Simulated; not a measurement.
Geometry optimisation, DFT PBE, scalar-relativistic, plane waves, PAW.

input.yaml

```yaml
crystal:
  lattice:
    - [7.67918, 0.0, 0.0]
    - [3.83959, 6.650365, 0.0]
    - [0.0, 0.0, 20.128765]
  atoms:
    - { symbol: H, position: [0.16666666, 0.16666666, 0.04968015] }
    - { symbol: H, position: [0.66666664, 0.16666666, 0.04968015] }
    - { symbol: H, position: [0.16666666, 0.66666663, 0.04968015] }
    - { symbol: H, position: [0.66666664, 0.66666663, 0.04968015] }
    - { symbol: Si, position: [0.16666666, 0.16666666, 0.12420037] }
    - { symbol: Si, position: [0.66666664, 0.16666666, 0.12420037] }
    - { symbol: Si, position: [0.16666666, 0.66666663, 0.12420037] }
    - { symbol: Si, position: [0.66666664, 0.66666663, 0.12420037] }
    - { symbol: Si, position: [-0.16666666, 0.33333332, 0.16313733] }
    - { symbol: Si, position: [0.33333332, 0.33333332, 0.16313733] }
    - { symbol: Si, position: [-0.16666666, 0.83333329, 0.16313733] }
    - { symbol: Si, position: [0.33333332, 0.83333329, 0.16313733] }
    - { symbol: Si, position: [-0.16666666, 0.33333332, 0.27994822] }
    - { symbol: Si, position: [0.33333332, 0.33333332, 0.27994822] }
    - { symbol: Si, position: [-0.16666666, 0.83333329, 0.27994822] }
    - { symbol: Si, position: [0.33333332, 0.83333329, 0.27994822] }
    - { symbol: Si, position: [0.0, 0.0, 0.31888519] }
    - { symbol: Si, position: [0.49999998, 0.0, 0.31888519] }
    - { symbol: Si, position: [0.0, 0.49999997, 0.31888519] }
    - { symbol: Si, position: [0.49999998, 0.49999997, 0.31888519] }
    - { symbol: F, position: [0.49999998, 0.0, 0.40383824] }
    - { symbol: F, position: [0.0, 0.49999997, 0.40383824] }
    - { symbol: F, position: [0.49999998, 0.49999997, 0.40383824] }
    - { symbol: Si, position: [0.66666664, 0.66666663, 0.38843739], spin: 1.0 }
    - { symbol: F, position: [0.66666664, 0.99999995, 0.38843739] }
    - { symbol: F, position: [0.84973773, 0.68235853, 0.42418126] }
    - { symbol: F, position: [0.46788272, 0.8497109, 0.42418126] }
    - { symbol: F, position: [0.66666664, 0.66666663, 0.47587445] }
magnetization:
  spin_polarized: true
basis:
  ecutwfc: 420.0
kpoints:
  mp_grid: { grid: [2, 2, 1] }
hamiltonian:
  xc: pbe
  pseudopotentials: { kind: paw, paw: { folder: soft_1 } }
scf:
  occupations: { method: gaussian, width: 0.02 }
  lower_state_search: "off"
relax:
  f_tol: 0.03
  max_steps: 60
  adjacent_minimum: "off"
  constraints: [{ sites: [0, 1, 2, 3, 4, 5, 6, 7] }]
```

Run as:

```bash
$ dft run input.yaml --threads 4 --pin off --max-ram 10240MiB --backend cpu --events-out ev --progress --plain --runs-dir out
```

Task: Where does it end, and by what steps?

Result: The forces met the threshold. Limits of this set-up: coarse k mesh, thin slab, slab without dipole correction, no dispersion correction for a molecule that may bind weakly, a typed lattice constant that wasn't relaxed here. After 26 steps the energy has fallen by 33.610 eV; Si24 moved furthest, 3.14 Å. The start is strongly strained (largest force component 23 eV/Å), so its close contacts needn't be bonds. Parted: Si18–F25 (1.90 → 4.17 Å). Joined: Si17–F25 (2.92 → 1.62 Å).

```tsv
step	energy less start (eV)	largest force component (eV/Å)	accepted
0	0.0000	22.993	yes
1	-13.0745	11.914	yes
2	-21.1809	6.644	yes
3	-25.1235	6.390	yes
4	-27.6159	4.064	yes
5	-29.2048	3.042	yes
6	-30.3161	2.844	yes
7	-31.1964	1.673	yes
8	-31.7582	1.313	yes
9	-32.1693	1.031	yes
10	-32.4929	0.829	yes
11	-32.7777	0.642	yes
12	-32.9933	0.417	yes
13	-33.1808	0.250	yes
14	-33.3121	0.291	yes
15	-33.4076	0.163	yes
16	-33.4746	0.139	yes
17	-33.5158	0.136	yes
18	-33.5386	0.124	yes
19	-33.5632	0.096	yes
20	-33.5789	0.065	yes
21	-33.5923	0.096	yes
22	-33.6021	0.096	yes
23	-33.6071	0.056	yes
24	-33.6091	0.086	yes
25	-33.6097	0.035	yes
26	-33.6099	0.023	yes
```

```xyz
28
Lattice="7.6792 0.0000 0.0000 3.8396 6.6504 0.0000 0.0000 0.0000 20.1288" Properties=species:S:1:pos:R:3
H 1.920 1.108 1.000
H 5.759 1.108 1.000
H 3.840 4.434 1.000
H 7.679 4.434 1.000
Si 1.920 1.108 2.500
Si 5.759 1.108 2.500
Si 3.840 4.434 2.500
Si 7.679 4.434 2.500
Si 0.000 2.217 3.264
Si 3.840 2.217 3.267
Si 1.920 5.542 3.264
Si 5.760 5.542 3.264
Si 0.000 2.216 5.625
Si 3.840 2.216 5.629
Si 1.921 5.542 5.625
Si 5.758 5.542 5.625
Si 0.000 0.000 6.390
Si 3.840 -0.002 6.387
Si 1.919 3.325 6.388
Si 5.761 3.326 6.388
F 3.840 -0.008 8.014
F 1.914 3.327 8.014
F 5.764 3.327 8.014
Si 7.675 4.444 10.962
F 11.518 6.652 8.013
F 8.950 5.220 11.537
F 6.371 5.199 11.501
F 7.681 2.970 11.582
```

Whether the end is a true minimum wasn't checked by a vibrational analysis.

Time of the run: 5 min on 4 threads of Arm Neoverse V2, on a shared host, peak memory 2.2 GiB.
